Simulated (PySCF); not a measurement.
bifluoride (F₂H), SMILES F.[F-] (of its parts, which are bonded in the computed structure), charge -1, multiplicity 1.

Geometry: PBE-D3(BJ)/def2-TZVPD.

Computed with M06-2X/def2-TZVPD in PySCF.

Isolated molecule, no solvent.

The total energy is -200.38342 hartree and the point group is D∞h. The highest occupied level comes out as -4.88 eV and the lowest empty level comes out as 5.69 eV. The orbital gap is 10.57 eV. The dipole moment about the centre of nuclear charge is 0.00 D. The mean static polarisability is 15.3 bohr³ (2.27 Å³) and the polarisability, principal values is 13.4, 13.4, 19.0 bohr³.
